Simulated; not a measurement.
Total energies of BH2(NCS) (CH₂BNS) from the program at PBE-D4/def2-TZVP, gas phase (1 Eh = 27.2114 eV = 2625.5 kJ/mol). The reference geometry is relaxed at B3LYP-D4/def2-TZVP.

| state | geometry | energy (Eh) |
| --- | --- | --- |
| charge 0 singlet | reference | -516.85115 |
| charge 1 doublet | reference | -516.50381 |
| free B atom (doublet) | – | -24.61008 |
| free H atom (doublet) | – | -0.49962 |
| free N atom (quartet) | – | -54.53214 |
| free C atom (triplet) | – | -37.79597 |
| free S atom (triplet) | – | -397.93833 |

(1) Work out the vertical ionisation energy to the doublet.

(2) What is the binding energy per atom against free atoms?

(1) E(charge 1 doublet) − E(charge 0 singlet) = -516.50381 − (-516.85115) = 0.34734 Eh = 9.45 eV. For comparison, −ε of the highest occupied level is 6.38 eV at this level, 3.07 eV less.

(2) Atoms: 1 × (-24.61008) + 2 × (-0.49962) + 1 × (-54.53214) + 1 × (-37.79597) + 1 × (-397.93833) = -515.87576 Eh. Binding: -515.87576 − (-516.85115) = 0.97539 Eh = 26.54 eV, or 4.42 eV for each of 6 atoms (no zero-point energy, no counterpoise term).

Of two timed runs behind this (PBE-D4/def2-TZVP single point; inputs of 6 atoms), the shorter took 0.95 s of wall time and the longer 1.4 s, on 4 threads of Arm Neoverse V2. Launch command: `dft run in.yaml --threads 4 --pin off --events-out ev --progress --plain --max-ram 3916MiB`. The hosts were shared, and the program was a development build.
